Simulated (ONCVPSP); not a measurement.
## Logarithmic derivatives: hydrogen (H), ONCV

ONCVPSP 4.0.1 input, shortened (lines: element, Z, core and valence counts, functional; n l f; lmax; l rc ep ncon nbas qcut; lloc lpopt rc5 dvloc0; l nproj debl; icmod fcfact rcfact), PBE, scalar-relativistic:

```
  H 1.00    0    1        4      upf
    1    0    1.00
    1
    0    0.70    0.00    5    9    9.80
    1    0.65    0.17    5    8   13.40
    4    5    0.60    2.00
    0    2    2.80
    1    2    3.10
    0    0.00    0.00
```

The phase is arctan(r·R′/R) of the radial function R(r), unwrapped; energies in Ha, scanned from -2 to 5 Ha. A pole is an energy at which the radial function vanishes at the test radius. The pseudo phase is shifted by a multiple of π to meet the all-electron one at the reference energy, and phase errors are pseudo minus all-electron; the curves can meet again beyond the range given. Levels narrower than the energy grid can be missing from the lists of poles.

Problem. For each channel, where are the poles, and over which energies does the pseudopotential scatter like the atom?

Solution.

| channel | radius (bohr) | reference energy (Ha) | poles, all-electron | poles, pseudo | unbroken range about the reference energy with phases within 0.05 rad | phase error 1 Ha above the reference energy (rad) |
| --- | --- | --- | --- | --- | --- | --- |
| s | 0.71 | -0.24 | none | none | the whole range | -0.000 |
| p | 0.66 | 0.17 | none | none | the whole range | -0.000 |

Phases in the p channel:

| E (Ha) | all-electron | pseudo |
| --- | --- | --- |
| -1.98 | 0.816 | 0.816 |
| -1.80 | 0.801 | 0.801 |
| -1.62 | 0.786 | 0.786 |
| -1.44 | 0.769 | 0.769 |
| -1.26 | 0.752 | 0.752 |
| -1.08 | 0.735 | 0.735 |
| -0.90 | 0.716 | 0.716 |
| -0.72 | 0.697 | 0.697 |
| -0.54 | 0.677 | 0.677 |
| -0.36 | 0.656 | 0.656 |
| -0.18 | 0.634 | 0.634 |
| 0.00 | 0.611 | 0.611 |
| 0.18 | 0.588 | 0.587 |
| 0.36 | 0.562 | 0.562 |
| 0.54 | 0.536 | 0.536 |
| 0.72 | 0.509 | 0.509 |
| 0.90 | 0.481 | 0.481 |
| 1.08 | 0.452 | 0.452 |
| 1.26 | 0.421 | 0.421 |
| 1.44 | 0.389 | 0.389 |
| 1.62 | 0.356 | 0.356 |
| 1.80 | 0.321 | 0.321 |
| 1.98 | 0.285 | 0.285 |
| 2.16 | 0.248 | 0.248 |
| 2.34 | 0.210 | 0.210 |
| 2.52 | 0.171 | 0.171 |
| 2.70 | 0.131 | 0.131 |
| 2.88 | 0.090 | 0.090 |
| 3.06 | 0.047 | 0.047 |
| 3.24 | 0.005 | 0.005 |
| 3.42 | -0.039 | -0.039 |
| 3.60 | -0.083 | -0.083 |
| 3.78 | -0.127 | -0.127 |
| 3.96 | -0.171 | -0.171 |
| 4.14 | -0.216 | -0.216 |
| 4.32 | -0.260 | -0.260 |
| 4.50 | -0.303 | -0.303 |
| 4.68 | -0.347 | -0.347 |
| 4.86 | -0.389 | -0.389 |

The ONCVPSP run behind this took 2.6 s of wall time on one thread (processor not recorded).
